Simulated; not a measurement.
Relaxation path of Si(Me)3(OH) (intended: SMILES C[Si](C)(C)O) (positions of C3 and O5 exchanged). Level of theory: PBE0/def2-TZVP, restricted.

SMILES: C[Si](C)(C)O
```xyz
15

C     -0.2275     1.2451    -1.2966
Si    -0.1851     0.0863     0.2202
C     -1.1199     0.6847     1.4301
C      1.6212    -0.1186     0.7992
O     -0.9848    -1.5903    -0.1675
H      0.3295     0.8333    -2.1311
H      0.1994     2.2191    -1.0708
H     -1.2476     1.4066    -1.6327
H     -0.9782    -2.2375     0.7040
H     -0.4599    -2.1043    -0.9667
H     -2.0179    -1.4667    -0.4758
H      2.2375    -0.5744     0.0312
H      2.0736     0.8363     1.0509
H      1.6795    -0.7503     1.6816
H     -0.9199     1.5306     1.8242
```
Charge 0, spin multiplicity 1.

Energy above the end point at the optimiser's evaluations (trial steps that it rejected included):

```
evaluation | kcal/mol
        1 | ############################## 221.13
        6 | ################### 139.87
       10 | ############# 93.74
       15 | ##### 39.63
       20 | # 9.41
       25 |  1.19
       29 |  0.29
       34 |  0.13
       39 |  0.17
       44 |  0.01
       48 |  0.00
       53 |  0.00
```

Distances along the way (Å):

```
evaluation  C3–H11  Si2–O5  C3–H10  O5–H15
----------  ------  ------  ------  ------
1             3.01    1.90    3.74    3.70
11            2.52    2.89    3.62    3.35
21            2.80    3.22    4.08    4.03
32            2.32    3.35    3.78    3.81
42            2.39    3.21    3.79    3.73
53            2.40    3.13    3.80    3.77
```

Outcome: it ends as a complex of C3H8Si + H2O (closest contact C3···H11 2.4 Å), SMILES C=[Si](C)C.O; minimum of the loosely bound pieces (C1). Distances between the pieces and their soft modes are only loosely converged. Another start of this set ends 72.0 kcal/mol lower at this level (the intended structure, SMILES C[Si](C)(C)O; Cs).
